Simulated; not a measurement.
Coulomb parameter of the 5f shell of the californium ion Cf3+ in the model configuration [Rn] 5f8 6d1, as a second difference U = [E(n + 1) + E(n - 1) - 2 E(n)] / (1)^2 with all orbitals relaxed. "Bare": the charge of the atom changes with n. "Screened": the 6d shell takes up the change at fixed total charge, which measures U(5f,5f) + U(6d,6d) - 2 U(5f,6d). Method: scalar-relativistic Kohn-Sham, PBE, spin-unpolarised, spherical densities, finite nucleus; Fermi nuclear charge, rms radius 5.84 fm (estimated from 0.836 A^(1/3) + 0.57 fm); computed with a radial shooting solver on a logarithmic mesh with Libxc functionals.

[
 {"case": "start", "configuration": "[Rn] 5f8 6d1", "E - E(n) (eV)": "0.000"},
 {"case": "bare +1", "configuration": "[Rn] 5f9 6d1", "E - E(n) (eV)": "-29.894"},
 {"case": "bare -1", "configuration": "[Rn] 5f7 6d1", "E - E(n) (eV)": "45.541"},
 {"case": "screened +1", "configuration": "[Rn] 5f9", "E - E(n) (eV)": "-11.014"},
 {"case": "screened -1", "configuration": "[Rn] 5f7 6d2", "E - E(n) (eV)": "14.055"}
]

U(bare) = 15.646 eV, U(screened by 6d) = 3.041 eV, against the Slater integral F0(5f,5f) = 22.695 eV with frozen orbitals.

Run times: 5 timed runs behind this needed 0.23 to 0.24 s of wall time each (median 0.24 s), on one thread (processor not recorded).
